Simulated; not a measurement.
Spin polarisation of the 6d5 shell in Hs2+. Start: [Rn] 5f14 6d(up 2.5, down 2.5) 7s(up 0.5, down 0.5); electrons of 6d are moved from spin down to spin up, other shells keep equal spins. All-electron calculation, scalar-relativistic Kohn-Sham, LDA (Slater exchange, Perdew-Wang correlation), spin-polarised, spherical densities, finite nucleus; Fermi nuclear charge, rms radius of each element as measured or else 0.836 A^(1/3) + 0.57 fm. Program: a radial shooting solver on a logarithmic mesh with Libxc functionals.

| moment (Bohr magnetons) | E - E(0) (eV) | e(6d up) (eV) | e(6d down) (eV) | 7s down minus up (eV) |
|---|---|---|---|---|
| 0 | 0.000 | -23.344 | -23.344 | 0.000 |
| 1 | -0.135 | -23.601 | -23.062 | 0.443 |
| 2 | -0.540 | -23.835 | -22.751 | 0.892 |
| 3 | -1.219 | -24.046 | -22.409 | 1.352 |
| 4 | -2.177 | -24.235 | -22.032 | 1.828 |
| 5 | -3.423 | -24.401 | -21.616 | 2.321 |

At moment 5 the spin-polarisation energy is -3.423 eV and the 6d exchange splitting 2.785 eV, that is 0.557 eV per Bohr magneton; E = -I m^2/4 would give I = 0.548 eV.

Run times: 6 timed runs behind this needed 0.33 to 0.34 s of wall time each (median 0.34 s), on one thread (processor not recorded).
